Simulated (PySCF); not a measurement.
Cartesian coordinates in Å; atom numbers follow the order of the lines, from 1:
```xyz
13

F     0.0304   -0.7682   -1.8530
C     0.0471   -0.9820   -0.4780
C    -1.0851   -0.1981    0.1694
C    -0.6567    1.2693    0.2346
O     0.6934    1.3232    0.6591
Si    1.5549   -0.0649    0.2664
H    -0.0417   -2.0648   -0.2959
H    -2.0295   -0.3373   -0.3817
H    -1.2315   -0.5824    1.1938
H    -0.7578    1.7375   -0.7615
H    -1.2762    1.8448    0.9401
H     2.6312    0.1873   -0.7313
H     2.1281   -0.6945    1.4918
```

Geometry: PBE0-D3(BJ)/def2-SVP; GIAO shifts from PySCF 2.14.0 with density-fitted response routines, gas phase, non-relativistic, averaged over equivalent atoms.

At PBE0/pcSseg-1 (144 basis functions, 17 s wall time on 1 thread of an Arm Neoverse V1, shared host):
| atoms | δ (ppm) |
| --- | --- |
| F1 | -242.0 |
| C2 | 88.7 |
| C4 | 68.1 |
| C3 | 39.1 |
| O5 | 28.6 |
| Si6 | 5.0 |
| H12 | 5.07 |
| H13 | 4.96 |
| H7 | 4.87 |
| H11 | 4.16 |
| H10 | 4.04 |
| H8 | 2.24 |
| H9 | 1.52 |

Referencing at the same level of theory: 19F (σref 177.25) against CFCl3; 13C (σref 184.41) and 29Si (σref 351.99) and 1H (σref 31.27) vs TMS; 17O (σref 334.56) against H2O.

Task: What do these become at wB97X-D/pcSseg-2?

Result: 
```
atoms  δ at wB97X-D/pcSseg-2  change
   F1                 -239.5    +2.5
   C2                   91.2    +2.5
   C4                   69.4    +1.3
   C3                   40.2    +1.1
   O5                   25.8    -2.8
  Si6                    0.7    -4.3
  H12                   5.01   -0.06
  H13                   4.97   +0.01
   H7                   4.90   +0.03
  H11                   4.00   -0.16
  H10                   3.90   -0.14
   H8                   2.24   +0.00
   H9                   1.59   +0.07
```

Chemical shifts δ = σref − σ; 19F (186.42 ppm) against CFCl3; 13C (184.42 ppm), 29Si (340.70 ppm), 1H (31.36 ppm) vs TMS; 17O (326.83 ppm) against H2O, all at this level.

The largest change is at Si6 (silicon bonded to C, O, 2 H, in a 5-membered ring). Cost: 321 basis functions, 68 s wall time on 1 thread of an Arm Neoverse V1, shared host. The order of the carbon signals is the same at both levels.

Unscaled 19F shifts against computed CFCl3 carry errors that often reach 10 to 50 ppm. Experimental scales use liquid or dissolved standards, which lie at an offset from isolated H2O (liquid H2O: subtract about 36 ppm).
